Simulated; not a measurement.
## Cost against result

Saddle point of C2H9AlFN, singlet (C₂H₆AlF ([CH3][Al]([CH3])[F]) + NH₃ → CH₅AlFN ([CH3][Al]([NH2])[F]) + CH₄; bonds formed: C2–H5; dative contacts that become bonds: Al1–N6; bonds broken: Al1–C2, H5–N6), PBE0-D4/def2-TZVP structure:

```
atom    x (Å)    y (Å)    z (Å)
 Al1  -0.2593   0.6603   0.0623
  C2   1.5130  -0.4723   0.5162
  C3  -0.7032   0.4885  -1.8205
  F4  -0.0543   2.1576   0.7617
  H5   0.2371  -0.7071   1.1087
  N6  -1.0787  -0.5059   1.3140
  H7   2.0172  -0.7161   1.4553
  H8   2.0412   0.4239   0.1571
  H9   1.7033  -1.2731  -0.2007
 H10  -1.6409   1.0024  -2.0543
 H11  -0.8192  -0.5571  -2.1215
 H12   0.0691   0.9266  -2.4595
 H13  -1.7010  -1.2548   1.0443
 H14  -1.3242  -0.1728   2.2367
```

Barriers are electronic and count from the start structure reached by relaxing down the imaginary mode.

Computed with an electronic-structure code (basis: as named in each row); correlated methods freeze the cores. B3LYP uses VWN-RPA correlation. Extrapolation: Hartree–Fock as exp(−7.88 √X), correlation as X^−2.97.

Times are rough, for one single point on 8 threads of a shared host (Arm Neoverse V1).

The estimate by CCSD(T) at an estimated basis limit (MP2 extrapolated from triple and quadruple zeta, plus CCSD(T) − MP2 in triple zeta) is 1.495 eV.

```json
{"method": "HF", "basis": "STO-3G", "time (s)": "under 1", "barrier (eV)": "2.638", "method less estimate": "1.143"}
{"method": "PBE-D4", "basis": "STO-3G", "time (s)": "under 1", "barrier (eV)": "1.324", "method less estimate": "-0.171"}
{"method": "SPW92", "basis": "def2-SVP", "time (s)": "under 1", "barrier (eV)": "1.009", "method less estimate": "-0.486"}
{"method": "B3LYP-D4", "basis": "6-31G", "time (s)": "under 1", "barrier (eV)": "1.634", "method less estimate": "0.139"}
{"method": "PBE-D4", "basis": "def2-SVP", "time (s)": "under 1", "barrier (eV)": "1.206", "method less estimate": "-0.289"}
{"method": "PBE0-D4", "basis": "def2-SVP", "time (s)": "under 1", "barrier (eV)": "1.376", "method less estimate": "-0.118"}
{"method": "SPW92", "basis": "def2-TZVPP", "time (s)": "under 1", "barrier (eV)": "1.015", "method less estimate": "-0.480"}
{"method": "PBE-D4", "basis": "def2-TZVPP", "time (s)": "1", "barrier (eV)": "1.204", "method less estimate": "-0.291"}
{"method": "BLYP-D4", "basis": "def2-TZVPP", "time (s)": "1", "barrier (eV)": "1.314", "method less estimate": "-0.181"}
{"method": "B3LYP-D4", "basis": "def2-TZVPP", "time (s)": "2", "barrier (eV)": "1.420", "method less estimate": "-0.075"}
{"method": "BHLYP-D4", "basis": "def2-TZVPP", "time (s)": "2", "barrier (eV)": "1.598", "method less estimate": "0.103"}
{"method": "PBE0-D4", "basis": "def2-TZVPP", "time (s)": "2", "barrier (eV)": "1.348", "method less estimate": "-0.147"}
{"method": "CAM-B3LYP-D4", "basis": "def2-TZVPP", "time (s)": "2", "barrier (eV)": "1.460", "method less estimate": "-0.035"}
{"method": "wB97M-V", "basis": "def2-SVP", "time (s)": "3", "barrier (eV)": "1.483", "method less estimate": "-0.012"}
{"method": "r2SCAN-D4", "basis": "def2-TZVPP", "time (s)": "3", "barrier (eV)": "1.281", "method less estimate": "-0.214"}
{"method": "r2SCAN0-D4", "basis": "def2-TZVPP", "time (s)": "3", "barrier (eV)": "1.391", "method less estimate": "-0.104"}
{"method": "B2PLYP", "basis": "def2-TZVPP", "time (s)": "4", "barrier (eV)": "1.463", "method less estimate": "-0.032"}
{"method": "PBE-QIDH", "basis": "def2-TZVPP", "time (s)": "4", "barrier (eV)": "1.452", "method less estimate": "-0.043"}
{"method": "RPA on PBE", "basis": "def2-TZVPP", "time (s)": "4", "barrier (eV)": "1.509", "method less estimate": "0.014"}
{"method": "CCSD(T)", "basis": "def2-SVP", "time (s)": "4", "barrier (eV)": "1.649", "method less estimate": "0.154"}
{"method": "wB97X-V", "basis": "def2-TZVPP", "time (s)": "5", "barrier (eV)": "1.482", "method less estimate": "-0.013"}
{"method": "wB97M-V", "basis": "def2-TZVPP", "time (s)": "6", "barrier (eV)": "1.470", "method less estimate": "-0.025"}
{"method": "B97M-V", "basis": "def2-TZVPP", "time (s)": "6", "barrier (eV)": "1.450", "method less estimate": "-0.045"}
{"method": "MP2", "basis": "def2-QZVPP", "time (s)": "16", "barrier (eV)": "1.427", "method less estimate": "-0.068"}
{"method": "CCSD(T)", "basis": "def2-TZVPP", "time (s)": "150", "barrier (eV)": "1.516", "method less estimate": "0.021"}
```

All methods are single points on the PBE0-D4 structures.

T1 diagnostic: at most 0.011.

The step is the kind of exchange with an N–H group that builds nitride films in atomic layer and chemical vapour deposition.

Labels in which every atom is bracketed show which atoms are joined, not bond orders.
